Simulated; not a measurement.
Program: an electronic-structure code. Geometries: PBE0-D4/def2-TZVP. ΔE: electronic, gas phase. CBS: MP2 limit from def2 TZ/QZ plus the TZ coupled-cluster correction, frozen cores. Functionals use def2-TZVPP. B3LYP here is the variant with VWN-RPA as its local correlation; programs differ in this. For Se outer-core shells are correlated without core-valence functions, which leaves a few kJ/mol of doubt a bond. Scalar relativity is left out up to krypton. Each species was taken in one conformer, which may not be the lowest.

Consider the isomerisation: `C[Se]BCF` → `C[Se]B(C)F`.

```csv
level,ΔE (kJ/mol)
PBE-D4,-225.8
r2SCAN-D4,-235.7
PBE,-224.1
B3LYP,-227.3
CCSD/def2-TZVPP,-233.8
CCSD(T)/def2-TZVPP,-233.8
MP2/def2-QZVPP,-242.8
SCS-MP2/def2-QZVPP,-235.9
```

What does CCSD(T)/CBS give? (Best estimate.)

Computed: -233.9 kJ/mol. The listed levels differ from it by 8.1, -1.8, 9.8, 6.6, 0.1, 0.1, -8.9, -2.0 kJ/mol.

Largest T1 diagnostic among the species: 0.012.

From PBE to PBE0 (25 % exact exchange), in def2-TZVPP and without D4, ΔE moves by −4.7 kJ/mol.

CCSD(T)/CBS has its own doubt, a few kJ/mol and more with outer-core shells, so smaller differences from it don't rank the levels.

Wall-clock times of runs on species here (11 atoms): PBE-D4/def2-TZVPP single point (2 runs), 2.6 to 4.6 s each; CCSD(T)/def2-TZVPP single point (2 runs), 4.4 to 8.1 min each. They ran on 4 threads of Arm Neoverse V1 (where recorded). Some hosts were shared, and the program was a development build.
